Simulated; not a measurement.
Consider the ligand exchange at the Si–C bond: `[SiH3]C1([SiH3])[SiH2]S1` + `C[SiH](N)[AlH2]` → `C[SiH]([AlH2])N[SiH3]` + `[SiH3]C1[SiH2]S1`.

Calculated with an electronic-structure code (gas phase, PBE0-D4/def2-TZVP geometries, no zero-point term in ΔE). CBS: MP2 limit from def2 TZ/QZ plus the TZ coupled-cluster correction, frozen cores. Each species was taken in one conformer, which may not be the lowest. Close contacts that the SMILES don't draw, and that count in the energies: H···Al 2.00 Å in `C[SiH]([AlH2])N[SiH3]`.

`[SiH3]C1([SiH3])[SiH2]S1`:

```xyz
13

Si    1.663   -0.167   -0.700
C     0.035    0.107    0.166
Si   -1.007   -1.364    0.642
Si   -0.824    1.712   -0.114
S     0.239    1.297    1.633
H     2.257    1.146   -1.064
H     2.600   -0.899    0.190
H     1.444   -0.972   -1.934
H    -1.281   -2.193   -0.564
H    -2.292   -0.893    1.222
H    -0.291   -2.196    1.644
H    -2.300    1.750   -0.045
H    -0.246    2.671   -1.077
```

`C[SiH](N)[AlH2]`:

Cartesian coordinates in Å:
```
C -0.688 1.353 -0.846
Si -0.205 0.106 0.484
N -1.174 -1.327 0.537
Al 2.139 -0.628 0.289
H -0.570 0.939 -1.851
H -1.732 1.657 -0.728
H -0.068 2.252 -0.775
H -0.420 0.804 1.790
H -0.972 -2.098 -0.078
H -2.158 -1.284 0.751
H 3.361 0.312 0.689
H 2.485 -2.085 -0.262
```

`C[SiH]([AlH2])N[SiH3]`:

Z-matrix (Å, degrees):
```
C
Si 1 1.876
H 1 1.094 2 111.2
H 1 1.092 2 111.2 3 120.8
H 1 1.094 2 110.3 3 -119.2
Al 2 2.469 1 117.8 3 -168.3
N 2 1.764 1 109.5 3 -58.1
H 2 1.498 1 106.3 3 59.6
H 6 1.593 2 119.1 1 21.8
H 6 1.592 2 121.2 1 -150.7
Si 7 1.701 2 120.5 1 -132.4
H 7 1.011 2 120.1 1 55.2
H 11 1.486 7 116.9 2 -94.7
H 11 1.486 7 114.0 2 136.6
H 11 1.527 7 106.1 2 21.0
```

`[SiH3]C1[SiH2]S1`:

Cartesian coordinates in Å:
```
Si -0.536 1.277 -0.674
C 0.069 0.155 0.682
Si 0.699 -1.538 0.320
S -1.174 -1.170 1.159
H -1.721 2.058 -0.232
H 0.545 2.225 -1.062
H -0.908 0.446 -1.848
H 0.495 0.642 1.559
H 1.756 -2.106 1.182
H 0.775 -1.990 -1.086
```

```csv
species,CCSD(T)/CBS(def2) energy (Eh)
`[SiH3]C1([SiH3])[SiH2]S1`,-1307.87666
`C[SiH](N)[AlH2]`,-628.67670
`C[SiH]([AlH2])N[SiH3]`,-918.98513
`[SiH3]C1[SiH2]S1`,-1017.58877
```

Q: Work out ΔE.

A: ΔE = (-918.98513) + (-1017.58877) − (-1307.87666) − (-628.67670) = -0.02054 Eh = -53.9 kJ/mol.

Largest T1 diagnostic among the species: 0.013.

Wall times of runs on species here (10 to 15 atoms): PBE0-D4/def2-TZVP relaxation (4 runs), 20 to 94 s each on 2 to 4 threads, plus one NVIDIA H100 GPU for one of the runs; PBE0-D4/def2-TZVP vibrational analysis, 3.8 min on 2 threads. They ran on various AMD EPYC and Arm Neoverse processors. The hosts and some GPUs were shared with other jobs. The program was a development build.
